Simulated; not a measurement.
Results of a calculation; reference values are marked as such.
U, configuration [Rn] 5f3 6d1 7s2. Code: a radial shooting solver on a logarithmic mesh with Libxc functionals. Model: non-relativistic Kohn-Sham, PBE, spin-polarised, spherical densities, point nucleus; open shells are filled with parallel spins first (spin-orbit coupling, left out, can overturn this in heavy ions); relativity is left out, which matters for an element this heavy.

Normalised radial functions P(r) = r R(r), r in bohr:

r,6s down,6d up,7s down
0.0005464,0.0165,0.0000,0.0051
0.0007585,0.0225,0.0000,0.0069
0.001045,0.0302,0.0000,0.0092
0.00145,0.0403,0.0000,0.0123
0.002013,0.0530,0.0000,0.0162
0.002772,0.0677,0.0001,0.0207
0.003848,0.0842,0.0002,0.0258
0.005342,0.0998,0.0004,0.0306
0.007356,0.1092,0.0010,0.0335
0.01021,0.1049,0.0024,0.0322
0.01418,0.0761,0.0058,0.0233
0.01952,0.0160,0.0128,0.0049
0.0271,-0.0736,0.0273,-0.0226
0.03762,-0.1577,0.0530,-0.0483
0.05181,-0.1677,0.0898,-0.0514
0.07192,-0.0427,0.1274,-0.0130
0.09984,0.1686,0.1307,0.0518
0.1375,0.2406,0.0579,0.0736
0.1909,-0.0091,-0.0893,-0.0033
0.2649,-0.3287,-0.1914,-0.1008
0.3649,-0.1813,-0.0988,-0.0533
0.5065,0.3582,0.1594,0.1120
0.7031,0.4362,0.3012,0.1245
0.9683,-0.2274,0.1098,-0.0905
1.344,-0.8642,-0.2978,-0.2437
1.866,-0.8280,-0.6015,-0.0809
2.57,-0.4140,-0.6296,0.2581
3.567,-0.1098,-0.4621,0.4972
4.952,-0.0145,-0.2548,0.4898
6.819,-0.0008,-0.1001,0.2954
9.467,0.0000,-0.0243,0.1069
13.14,0.0000,-0.0031,0.0207

6s down: eigenvalue -34.954 eV, 5 radial nodes at r = 0.0208, 0.0771, 0.189, 0.409, 0.885 bohr, <r> = 1.70 bohr, 90 % of the charge inside 2.41 bohr. 6d up: eigenvalue -4.134 eV, 3 radial nodes at r = 0.158, 0.418, 1.06 bohr, <r> = 2.91 bohr, 90 % of the charge inside 4.52 bohr. 7s down: eigenvalue -3.229 eV, 6 radial nodes at r = 0.0208, 0.0770, 0.189, 0.407, 0.862, 2.02 bohr, <r> = 4.80 bohr, 90 % of the charge inside 7.00 bohr.

Timing: the calculation behind this needed 3.7 s of wall time on one thread (processor not recorded).
